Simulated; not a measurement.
Species: sum formula H₂SiO₂F₂, net charge 0, singlet state. SMILES: O[Si](O)(F)F

Atoms: O1, Si2, O3, F4, F5, H6, H7. Bonds: O1-Si2, O1-H6, Si2-O3, Si2-F4, Si2-F5, O3-H7.

Optimised bond lengths (Å) and angles (degrees) at several levels: HF/def2-TZVP with the program; PBE/def2-TZVP with the program; B3LYP-D3(BJ)/def2-TZVP with the program; PBE0/def2-TZVP with the program; wB97X-V/def2-TZVP with the program.

| coordinate | HF/def2-TZVP | PBE/def2-TZVP | B3LYP-D3(BJ)/def2-TZVP | PBE0/def2-TZVP | wB97X-V/def2-TZVP |
|---|---|---|---|---|---|
| O1-Si2 | 1.592 | 1.627 | 1.613 | 1.609 | 1.613 |
| O1-H6 | 0.940 | 0.969 | 0.960 | 0.958 | 0.959 |
| Si2-O3 | 1.599 | 1.635 | 1.621 | 1.617 | 1.620 |
| Si2-F4 | 1.560 | 1.602 | 1.588 | 1.582 | 1.587 |
| Si2-F5 | 1.554 | 1.593 | 1.580 | 1.575 | 1.579 |
| Si2-O1-H6 | 121.8 | 117.1 | 119.4 | 118.7 | 119.0 |
| O1-Si2-O3 | 110.2 | 109.9 | 110.0 | 110.0 | 110.0 |
| O1-Si2-F4 | 111.8 | 112.5 | 112.2 | 112.3 | 112.2 |
| O1-Si2-F5 | 108.0 | 106.6 | 107.1 | 107.1 | 107.3 |
| O3-Si2-F4 | 109.4 | 109.5 | 109.5 | 109.4 | 109.4 |
